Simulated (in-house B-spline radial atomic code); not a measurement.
Ionisation energies along the 53-electron series, configuration [Kr] 4d10 4f7, as differences of self-consistent energies. NIST's values go from ground level to ground level; the uncertainty of those that are theory runs from under 0.1 % in few-electron ions to several per cent in heavy many-electron ones. Computed with a B-spline radial code for spherical atoms: non-relativistic Hartree-Fock, average of the configuration, point nuclei.

For ions that NIST doesn't list, the configuration is carried over from the isoelectronic series.

This level leaves out relativity, spin-orbit splitting included, which matters for heavy ions.

```
  ion  configuration after  ionisation energy (eV)  IE/(q+1)² (eV)  -ε less Coulomb ΔSCF (eV)  tabulated value (eV)  computed minus tabulated (eV)
 U39+        [Kr] 4d10 4f6                  1787.0          1.1169                     3.2305                  1750                             37
Np40+        [Kr] 4d10 4f6                  1869.7          1.1122                     3.2396                  1820                             50
Pu41+        [Kr] 4d10 4f6                  1954.0          1.1077                     3.2484                  1890                             64
Am42+        [Kr] 4d10 4f6                  2040.1          1.1034                     3.2569                  1980                             60
Cm43+        [Kr] 4d10 4f6                  2128.0          1.0992                     3.2651                  2060                             68
Bk44+        [Kr] 4d10 4f6                       ?               ?                          ?                     ?                              ?
Cf45+        [Kr] 4d10 4f6                  2308.8          1.0911                     3.2807                  2220                             89
Es46+        [Kr] 4d10 4f6                  2401.8          1.0873                     3.2882                  2300                            102
Fm47+        [Kr] 4d10 4f6                  2496.5          1.0836                     3.2954                  2390                            107
Md48+        [Kr] 4d10 4f6                  2593.0            1.08                     3.3024                  2480                            113
No49+        [Kr] 4d10 4f6                  2691.2          1.0765                     3.3092                  2570                            121
Lr50+        [Kr] 4d10 4f6                  2791.1          1.0731                     3.3158                  2670                            121
Rf51+        [Kr] 4d10 4f6                  2892.7          1.0698                     3.3222                     -                              -
Db52+        [Kr] 4d10 4f6                       ?               ?                          ?                     -                              -
Sg53+        [Kr] 4d10 4f6                  3101.1          1.0635                     3.3344                     -                              -
Bh54+        [Kr] 4d10 4f6                  3207.9          1.0604                     3.3403                     -                              -
Hs55+        [Kr] 4d10 4f6                  3316.3          1.0575                      3.346                     -                              -
Mt56+        [Kr] 4d10 4f6                  3426.5          1.0546                     3.3516                     -                              -
Ds57+        [Kr] 4d10 4f6                  3538.5          1.0519                      3.357                     -                              -
Rg58+        [Kr] 4d10 4f6                  3652.1          1.0492                     3.3623                     -                              -
Cn59+        [Kr] 4d10 4f6                  3767.4          1.0465                     3.3674                     -                              -
Fl61+        [Kr] 4d10 4f6                       ?               ?                          ?                     -                              -
Mc62+        [Kr] 4d10 4f6                  4123.8           1.039                     3.3821                     -                              -
Lv63+        [Kr] 4d10 4f6                  4246.0          1.0366                     3.3867                     -                              -
Ts64+        [Kr] 4d10 4f6                  4369.9          1.0343                     3.3913                     -                              -
Og65+        [Kr] 4d10 4f6                  4495.5           1.032                     3.3957                     -                              -
```

**Question.** Fill in the row of Bk44+.

**Answer.** ionisation energy (eV): 2217.5; IE/(q+1)² (eV): 1.0951; -ε less Coulomb ΔSCF (eV): 3.273; tabulated value (eV): 2140; computed minus tabulated (eV): 78.

**Question.** Fill in the row of Db52+.

**Answer.** ionisation energy (eV): 2996.0; IE/(q+1)² (eV): 1.0666; -ε less Coulomb ΔSCF (eV): 3.3284.

**Question.** Fill in the row of Fl61+.

**Answer.** ionisation energy (eV): 4003.3; IE/(q+1)² (eV): 1.0414; -ε less Coulomb ΔSCF (eV): 3.3773.

Cost: 52 timed runs behind this took 0.05 to 0.18 s of wall time each (median 0.08 s), on one thread (processor not recorded).
